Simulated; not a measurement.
## A geometry optimisation of C6H3FTi with PBE0-D4/def2-SVP

The starting geometry of this gas-phase triplet was optimised with GFN2-xTB as a singlet.

```xyz
11

C    -0.2643    0.2736    3.0132
C     0.0598    0.0088    1.8775
C     0.9662    1.2799   -0.9733
C     1.1904    2.3132   -1.5625
C    -1.8552   -1.9222   -1.4418
C    -0.9312   -1.3591   -0.8992
F     2.0739   -1.4917   -0.0043
Ti    0.6618   -0.4766   -0.0003
H    -0.5527    0.5093    4.0037
H     1.3824    3.2181   -2.0766
H    -2.6659   -2.4104   -1.9156
```

**Question.** Predict what it relaxes into with PBE0-D4/def2-SVP.

**Answer.** New bonds form, giving a structure given below by its coordinates. Distances that change by over a tenth: C2–Ti8 (2.03 → 2.25 Å), C3–Ti8 (2.03 → 2.49 Å). Contacts that close: C1–Ti8 (3.24 → 2.14 Å), C2–C3 (3.25 → 1.35 Å).

The energy falls by 3.21 eV over 47 steps:

| step | E − E(last) (eV) |
| --- | --- |
| 1 | 3.208 |
| 6 | 2.602 |
| 11 | 1.893 |
| 16 | 1.319 |
| 21 | 0.176 |
| 27 | 0.028 |
| 32 | 0.004 |
| 37 | 0.001 |
| 42 | 0.000 |
| 47 | 0.000 |

Final geometry (Å):

```
atom    x (Å)    y (Å)    z (Å)
   C   0.1717   0.3173   2.1314
   C   0.3125   1.2615   1.2755
   C   0.5519   1.7175   0.0238
   C   0.7249   2.1082  -1.1378
   C  -1.8129  -1.8933  -1.4193
   C  -0.8875  -1.4920  -0.7188
   F   2.1331  -1.7589   0.4976
  Ti   0.7058  -0.7457   0.3469
   H  -0.0751   0.1957   3.1853
   H   0.8662   2.4840  -2.1353
   H  -2.6253  -2.2513  -2.0285
```

The end wasn't checked by frequencies. Open shells are spin-unrestricted. The triplet needn't be the ground state. Run with an electronic-structure code, 11 min on 2 threads of Arm Neoverse V2 (shared host).
